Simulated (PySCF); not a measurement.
**Computed structure and properties of [Tm(MeCN)]2+**

System: [Tm(MeCN)]2+ (singlet in the valence; each metal's 4f electrons, 13 of them, lie in its core potential, out of spins and levels); start: template (C3v). Method: PySCF 2.14.0, RKS PBE0, Tm lcecp-0-SVP with ECP59, N def2-SVP, C def2-SVP, H def2-SVP; non-relativistic Hamiltonian with scalar-relativistic core potentials where named; density fitting; no spin-orbit coupling.

Input of the relaxation:

```python
mol = gto.M(atom='''
Tm     0.00001     0.00000    -0.77291
N     -0.00003    -0.00000     1.85709
C     -0.00005    -0.00000     3.01709
C     -0.00007    -0.00000     4.47709
H     -1.02775     0.00001     4.84038
H      0.51376    -0.89000     4.84040
H      0.51377     0.88999     4.84040''',
    basis={'Tm': 'lcecp-0-SVP', 'N': 'def2-SVP', 'C': 'def2-SVP', 'H': 'def2-SVP'},
    ecp={'Tm': 'lcecp-0-SVP'},
    charge=2, spin=0)
mf = dft.RKS(mol, xc='PBE0')
mf.grids.atom_grid = (50, 194)  # f atoms: unpruned, at least (60, 302)
mf = mf.density_fit()  # fitting sets: Tm AutoAux, N def2-universal-JKFIT, C def2-universal-JKFIT, H def2-universal-JKFIT
mf.conv_tol = 1e-08; mf.max_cycle = 55
mf.kernel(dm0)  # dm0: converged density of the start geometry
# quasi-Newton relaxation in Cartesian coordinates to a largest gradient under 0.00045 Eh/bohr, steps kept in the point group
```

Run from Python with OMP_NUM_THREADS=2; the lines above give its settings. Where DIIS fails, smearing, a level shift and second-order steps follow.
It took 16 s on 2 threads of Arm Neoverse V1, on a shared host, from the converged density of the start.

Course of the relaxation:

| step | energy above end (eV) | largest force component within the symmetry (eV/Å) |
| --- | --- | --- |
| 0 | 0.1991 | 1.211 |
| 1 | 0.1067 | 1.001 |
| 2 | 0.0116 | 0.891 |
| 3 | 0.0016 | 0.547 |
| 4 | 0.0001 | 0.113 |
| 5 | 0.0000 | 0.035 |
| 6 | 0.0000 | 0.001 |

Relaxed geometry (C3v):

```xyz
7

Tm    0.0000    0.0000   -0.5429
N     0.0000    0.0000    1.8302
C    -0.0001    0.0000    2.9934
C    -0.0001    0.0000    4.4275
H    -1.0394    0.0000    4.7971
H     0.5196   -0.9001    4.7971
H     0.5196    0.9001    4.7971
```

```csv
contact,Å
Tm1–N2 (MeCN),2.373
```

On the finer grid (75, 302):

```json
{"HOMO": "not given (4f levels lie in the core)", "LUMO": "not given (4f levels lie in the core)", "Dipole about the centre of mass": "2.74 D", "Set of Mulliken populations of Tm1 outside the core potential": "s 2.08, p 6.05, d 0.17, f 0.01", "D3(BJ) dispersion energy (not in the energies)": "-0.138 eV"}
```

```tsv
atom	Mulliken (e)	Löwdin (e)	spin (e)
Tm1	1.70	1.59	0.00
N2	-0.26	-0.14	0.00
C3	0.05	0.25	0.00
C4	-0.02	-0.05	0.00
H5	0.18	0.12	0.00
H6	0.18	0.12	0.00
H7	0.18	0.12	0.00
```

The 4f levels lie in the core potential and are missing. Their spin isn't counted.

A rough frequency check found all modes real, so this is a minimum.

Taking off one MeCN (charge 0, singlet; the rest: singlet) in vacuum, both parts rigid, costs 3.33 eV; the small basis without counterpoise inflates it. Parting with an electron moved from the ligand to the metal can be far cheaper, even downhill.

Rigid scan of MeCN along the line from its metal:

| distance to N2 (Å) | energy (eV) |
| --- | --- |
| 2.07 | 0.545 |
| 2.17 | 0.209 |
| 2.27 | 0.045 |
| 2.37 | 0.000 |
| 2.47 | 0.034 |
| 2.57 | 0.120 |
| 2.77 | 0.376 |

One start shape was tried, so this needn't be the lowest isomer.

An lcecp potential fixes the number of 4f electrons, so in runs with it no electron can move into or out of that shell.
